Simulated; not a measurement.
Starting geometry of a relaxation: BiBr2, multiplicity 2.

```xyz
3

Bi     1.0061     0.5004     0.3485
Br    -0.8078     1.1643    -1.4204
Br    -0.1982    -1.6646     1.0719
```
Charge 0, spin multiplicity 2.

Does this structure survive relaxation with PBE0/def2-TZVP with def2 ECPs, unrestricted, and what comes out?

After 5 energy evaluations the energy has fallen by 0.60 kcal/mol and the intended bonds are there, in a shape that is bent, 100°. The end point (C2v): minimum.

Final distances Bi1–Br2 2.582 Å, Bi1–Br3 2.582 Å; angles at Bi1 100°.

No other multiplicity that converged ends lower. At the end point <S²> = 0.75. Spin–orbit coupling is left out, which matters for heavy atoms. Bonds are judged by distance (1.2 times the sum of covalent radii, 1.32 for bridging hydrogen, 1.5 where pieces are held stiffly; atoms across a flat four-ring of two O, N, S or halogen bridges, and doubly bridged s-block atoms, are not joined).
